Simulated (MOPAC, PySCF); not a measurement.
[Au(C2H4)(CH3)], neutral singlet in the gas phase. 

Cartesian coordinates (Å):
```xyz
11

Au    -0.0444    -0.0780     0.0512
C      0.6129     1.3169    -1.6170
C      1.2283     1.7369    -0.4542
H      1.1343     0.6641    -2.3359
H     -0.3207     1.7840    -1.9703
H      0.8038     2.5514     0.1549
H      2.2587     1.4310    -0.2103
C     -0.9601    -1.6012     1.0790
H     -0.9672    -1.3709     2.1649
H     -0.4322    -2.5646     0.9272
H     -2.0129    -1.7138     0.7469
```
Charge 0, multiplicity 1.

All levels are single points at this geometry (PBE-D3(BJ)/def2-SVP); Pople sets use spherical d functions. Orbital energies aren't observables, and empty levels follow the basis.

```csv
level,HOMO (eV),LUMO (eV),gap (eV),dipole (D),"vertical IE, Delta-SCF (eV)"
PBE-D3(BJ)/def2-TZVP in PySCF,-5.73,-2.24,3.49,2.81,–
TPSSh-D3(BJ)/def2-TZVP in PySCF,-6.07,-1.73,4.33,3.10,–
B3LYP/6-311+G** (LANL2DZ on Au) in PySCF,-6.53,-1.64,4.90,3.28,–
B3LYP/LANL2DZ in PySCF,-6.49,-1.56,4.93,3.28,–
HF/6-31G* (LANL2DZ on Au) in PySCF,-8.57,1.65,10.21,4.62,7.32
PM6 in MOPAC,-8.90,-1.01,7.88,3.02,–
```
